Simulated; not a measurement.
Reactions of `BCC(C)=CF`.

Gas-phase electronic energies from the program, PBE0-D4/def2-TZVP geometries. CBS: MP2 limit from def2 TZ/QZ plus the TZ coupled-cluster correction, frozen cores. This one scheme is used for every species, atoms too. Double bonds are as drawn, so ΔE can hold a change between cis and trans. DFT in def2-TZVPP. Open shells (•) are unrestricted, without spin–orbit coupling. Spin–orbit coupling would lower the free atoms: a little for B, C, F. For Se outer-core shells are correlated without core-valence functions, so the limit isn't a true one: a few kJ/mol of doubt a bond, and 10 to 20 or more in all where bonds break to atoms. Scalar relativity is left out up to krypton. Each species was taken in one conformer, which may not be the lowest.

```tsv
reaction	ωB97M-V (kJ/mol)	PBE-D4 (kJ/mol)	CCSD/CBS(def2) (kJ/mol)	B2PLYP (kJ/mol)	CCSD(T)/CBS(def2) (kJ/mol)
`BC/C(C)=C\F` → `CC(C)=CBF`	-243	-233	-255	-255	-250
`BC/C(C)=C\F` → B• + 4 C• + F• + 8 H•	5621	5748	5501	5553	5582
`BC/C(C)=C\F` + H₂O → `C/C(=C/F)CO` + BH₃	99	110	96	92	102
`BC/C(C)=C\F` → `C[C@@H](F)[C@@H]1BC1`	34	42	32	40	39
`BC/C(C)=C\F` + H₂ → `C/C=C\F` + `BC`	-51	-39	-61	-62	-50
`BC/C(C)=C\F` → `BC/C=C(/C)F`	-17	-19	-15	-18	-15
`BC/C(C)=C\F` + H–F → `C/C(F)=C\F` + `BC`	44	50	51	39	59
`BC/C(C)=C\F` → `C=CB(F)CC`	-256	-238	-269	-264	-262
`BC/C(C)=C\F` + `N=C[SeH]` → `BC/N=C/[SeH]` + `C/C=C\F`	32	35	24	22	30
`BC/C(C)=C\F` → `C=C(C)B(C)F`	-274	-260	-285	-282	-280
```

Largest T1 diagnostic: 0.014, for B•.

Wall times of runs on species here (2 to 14 atoms): B97M-V/def2-TZVPP single point (8 runs), 0.15 to 9 s each; PBE0-D4/def2-TZVPP single point (16 runs), 0.05 to 4 s each; PBE0-D4/def2-TZVP vibrational analysis (8 runs), 0.15 s to 4.3 min each; CCSD(T)/def2-TZVPP single point (16 runs), 0.1 s to 19 min each. They ran on 2 to 4 threads of various Arm Neoverse and Intel Xeon processors (where recorded). Some hosts were shared, so the times are rough. The program was a development build.
